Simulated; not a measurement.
Question: Predict a relaxed structure of (MeBe-mu-Me)2 (C₄H₁₂Be₂), charge 0, singlet, at PBE-D4/def2-SVP.

Answer: 
Cartesian coordinates in Å:
```
Be 0.5442 -0.8327 0.1547
Be -0.6714 0.7359 -0.1885
C 1.9386 -1.6996 0.6104
C 0.1599 -0.2098 -1.5372
C -1.1684 2.3631 -0.2849
C -0.8688 -0.3908 1.2540
H 2.8355 -1.4414 0.0054
H 1.8000 -2.7990 0.4811
H 2.2171 -1.5597 1.6781
H -0.7776 0.0717 -2.0748
H 0.9855 0.3190 -2.0534
H 0.2891 -1.2941 -1.7719
H -0.3470 3.0218 -0.6507
H -2.0023 2.5130 -1.0106
H -1.5155 2.7937 0.6800
H -0.8724 -1.4991 1.3923
H -1.9422 -0.1362 1.0780
H -0.6043 0.0441 2.2380
```
 This is one stationary point.

Cost: the PBE-D4/def2-SVP relaxation behind this (18 atoms in its input) took 6.5 s of wall time on 4 threads of AMD EPYC 9R45. The host was shared with other jobs. The program was a development build.
